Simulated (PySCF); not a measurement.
**Solvent effects on NMR parameters**

Geometry (Å), atoms numbered from 1 in this order:
```xyz
15

O     2.485   -1.857    0.041
C     2.670   -0.677   -0.111
N     1.704    0.292   -0.151
C     0.327    0.117   -0.034
C    -0.336   -1.050    0.163
Si   -2.146   -0.627    0.233
C    -1.829    1.208   -0.028
C    -0.497    1.352   -0.139
H     3.688   -0.236   -0.238
H     2.033    1.241   -0.283
H     0.191   -1.998    0.249
H    -2.808   -0.921    1.541
H    -2.979   -1.234   -0.851
H    -2.513    2.056   -0.095
H     0.000    2.318   -0.301
```

GIAO PBE0/pcSseg-1 in PySCF 2.14.0 with density-fitted response routines on one PBE0-D3(BJ)/def2-SVP conformer, non-relativistic, equivalent nuclei averaged. Solvents enter as an IEF-PCM continuum (acetone with ε = 20.5, acetonitrile with ε = 35.7) around the gas-phase geometry. Shifts are referred to TMS computed in the same medium.

Gas phase, δ in ppm: C2 159.4, C8 155.2, C4 153.6, C7 139.2, C5 103.5, Si6 -33.5, H9 8.20, H11 6.82, H15 6.60, H14 6.58, H10 6.02, H12/H13 4.81. Dipole moment 3.90 D.

Q: How does each δ change in the continuum?

A: 
```tsv
atoms	environment	Δδ, acetone	Δδ, acetonitrile
C2	amide carbonyl carbon	+6.4	+6.7
C8	alkene CH	+3.8	+4.0
C4	alkene carbon bearing nitrogen	+3.9	+4.1
C7	alkene CH	+0.9	+0.9
C5	β carbon of an enol-ether or enamine type C=C	-3.3	-3.5
Si6	silicon bonded to 2 C, 2 H, in a 5-membered ring	-0.9	-1.0
H9	hydrogen on an amide carbonyl carbon	+0.12	+0.13
H11	hydrogen on a β carbon of an enol-ether or enamine type C=C	-0.35	-0.37
H15	hydrogen on an alkene CH	+0.43	+0.45
H14	hydrogen on an alkene CH	+0.23	+0.24
H10	hydrogen on an amide-type nitrogen	+1.20	+1.24
H12/H13	hydrogen on a silicon bonded to 2 C, in a 5-membered ring	-0.05	-0.05
```

Changes are relative to the gas phase. The dipole moment becomes 5.37 D in acetone, 5.44 D in acetonitrile.

Q: Which nuclei move most (in ppm), and what does the model miss?

A: C2 (amide carbonyl carbon, +6.7 ppm) in acetonitrile. A continuum only polarises the solute; specific hydrogen bonds, the anisotropy of aromatic solvents and changes of geometry or conformer are outside it.

Time and hardware: 3 timed runs behind this (PBE0/pcSseg-1 NMR shielding; inputs of 15 atoms) took 44 to 53 s of wall time each, on one thread of Arm Neoverse N1. The hosts were shared with other jobs.
